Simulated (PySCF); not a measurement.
The aim was a calculation of CH$_{4}$AlO, doublet, geometry from GFN2-xTB (such geometries of metal compounds can be far from the true shape) (the spin is typed, not shown lowest) with PBE0/6-31G*, TDA (PySCF).

PySCF was given this input:
```python
from pyscf import gto, scf, dft, tdscf

mol = gto.M(
    atom='''
Al    0.48150362   -0.04123617    0.11228570
C    -0.41396869    1.35111938   -1.08441673
H    -1.16893615    1.93268200   -0.54942268
H    -0.90561057    0.89905323   -1.94943306
H     0.33463285    2.05228361   -1.46144462
O    -0.17921266   -1.30462951    0.94920386
H    -0.60211966   -2.01762885    1.41345568
''',
    basis='sto-3g',
    spin=1,
    verbose=4,
)

mf = dft.UKS(mol)
mf.xc = 'pbe0'
mf.kernel()
td = mf.TDA()
td.nstates = 5
td.kernel()
td.analyze()
```

Output, abridged:

```
PySCF version 2.14.0

[INPUT] verbose = 4
[INPUT] num. atoms = 7
[INPUT] num. electrons = 31
[INPUT] charge = 0
[INPUT] spin (= nelec alpha-beta = 2S) = 1
[INPUT] symmetry False subgroup None
[INPUT] Mole.unit = angstrom
[INPUT] Symbol           X                Y                Z      unit          X                Y                Z       unit  Magmom
[...]
nuclear repulsion = 89.9864417522171
number of shells = 15
number of NR pGTOs = 69
number of NR cGTOs = 23
basis = sto-3g
ecp = {}

******** <class 'pyscf.dft.uks.UKS'> ********
method = UKS
initial guess = minao
damping factor = 0
level_shift factor = 0
DIIS = <class 'pyscf.scf.diis.CDIIS'>
diis_start_cycle = 1
diis_space = 8
diis_damp = 0
SCF conv_tol = 1e-09
SCF conv_tol_grad = None
SCF max_cycles = 50
direct_scf = True
direct_scf_tol = 1e-13
number electrons alpha = 16  beta = 15
XC library pyscf.dft.libxc version 7.1.2
    S. Lehtola, C. Steigemann, M. J. T. Oliveira, and M. A. L. Marques,  SoftwareX 7, 1–5 (2018)
XC functionals = pbe0
    C. Adamo and V. Barone,  J. Chem. Phys. 110, 6158 (1999)
    M. Ernzerhof and G. E. Scuseria,  J. Chem. Phys. 110, 5029 (1999)
radial grids:
    Treutler-Ahlrichs [JCP 102, 346 (1995); DOI:10.1063/1.469408] (M4) radial grids

becke partition: Becke, JCP 88, 2547 (1988); DOI:10.1063/1.454033
pruning grids: <function nwchem_prune>
grids dens level: 3
symmetrized grids: False
atomic radii adjust function: <function treutler_atomic_radii_adjust>
small_rho_cutoff = 0
Set gradient conv threshold to 3.16228e-05
tot grids = 86616
init E= -353.33310418937

cycle= 1 E= -353.263066076078  delta_E= 0.07  |g|= 0.45  |ddm|= 2.29
cycle= 2 E= -352.618307751581  delta_E= 0.645  |g|=  1.2  |ddm|= 1.93
cycle= 3 E= -353.409235686944  delta_E= -0.791  |g|= 0.11  |ddm|=  1.4
cycle= 4 E= -353.416580820264  delta_E= -0.00735  |g|= 0.0452  |ddm|= 0.234
cycle= 5 E= -353.418019889758  delta_E= -0.00144  |g|= 0.00464  |ddm|= 0.077
cycle= 6 E= -353.418060671063  delta_E= -4.08e-05  |g|= 0.00156  |ddm|= 0.0182
cycle= 7 E= -353.418064950664  delta_E= -4.28e-06  |g|= 0.000408  |ddm|= 0.00716
cycle= 8 E= -353.418065241392  delta_E= -2.91e-07  |g|= 8.58e-05  |ddm|= 0.00178
cycle= 9 E= -353.418065256377  delta_E= -1.5e-08  |g|= 1.59e-05  |ddm|= 0.00037
cycle= 10 E= -353.418065256919  delta_E= -5.43e-10  |g|= 3.5e-06  |ddm|= 6.77e-05
Extra cycle  E= -353.418065256943  delta_E= -2.37e-11  |g|= 1.58e-06  |ddm|= 1.03e-05
converged SCF energy = -353.418065256943  <S^2> = 0.75473038  2S+1 = 2.0047248

******** <class 'pyscf.tdscf.uks.TDA'> for <class 'pyscf.dft.uks.UKS'> ********
nstates = 5
deg_eia_thresh = 1.000e-03
wfnsym = None
conv_tol = 1e-05
eigh lindep = 1e-12
eigh level_shift = 0
eigh max_cycle = 100

Excitation energies (eV)
[4.25487789 4.9688793  5.12642983 6.85166297 7.02858655]

** Excitation energies and oscillator strengths **
Excited State   1:      4.25488 eV    291.39 nm  f=0.0298
      16a ->   17a      0.96796
      14b ->   16b     -0.21953
Excited State   2:      4.96888 eV    249.52 nm  f=0.0106
      15a ->   17a      0.18633
      16a ->   18a      0.14453
      15b ->   16b     -0.96588
Excited State   3:      5.12643 eV    241.85 nm  f=0.0078
      16a ->   17a     -0.21843
      14b ->   16b     -0.96934
Excited State   4:      6.85166 eV    180.95 nm  f=0.0321
      15a ->   17a     -0.17882
      16a ->   18a      0.69186
      16a ->   19a      0.13101
      13b ->   16b     -0.67616
Excited State   5:      7.02859 eV    176.40 nm  f=0.0113
      15a ->   17a     -0.75621
      13b ->   16b      0.17708
      14b ->   17b      0.61030
      15b ->   16b     -0.10239

** Transition electric dipole moments (AU) **
state          X           Y           Z        Dip. S.      Osc.
  1        -0.0715      0.3183      0.4239      0.2861      0.0298
  2        -0.2879     -0.0673      0.0020      0.0874      0.0106
  3         0.0333     -0.1488     -0.1979      0.0624      0.0078
  4        -0.0481      0.3441     -0.2661      0.1915      0.0321
  5         0.0153     -0.2029      0.1550      0.0654      0.0113

** Transition velocity dipole moments (imaginary part, AU) **
state          X           Y           Z        Dip. S.      Osc.
  1        -0.0130      0.0579      0.0771      0.0095      0.0403
  2        -0.0306      0.0335     -0.0303      0.0030      0.0109
  3         0.0073     -0.0327     -0.0435      0.0030      0.0107
  4         0.0666      0.0900     -0.0562      0.0157      0.0415
  5         0.0141     -0.0156      0.0141      0.0006      0.0017

** Transition magnetic dipole moments (imaginary part, AU) **
state          X           Y           Z
  1         0.2406      0.6066     -0.4149
  2        -0.0110      0.0496      0.0657
  3        -0.3000     -0.1323      0.0488
  4         0.0779     -0.3467     -0.4617
  5        -0.0118      0.0524      0.0697
```

Q: What went wrong, and how is it mended?

A: A minimal basis was used for excited states. The run ends without an error and gives excitation energies of 4.25, 4.97, 5.13, 6.85, 7.03 eV, where the correct input gives 2.68, 4.40, 5.12, 5.70, 5.88 eV. Mend: 6-31G*.
```diff
 ''',
-    basis='sto-3g',
+    basis='6-31g*',
     spin=1,
```
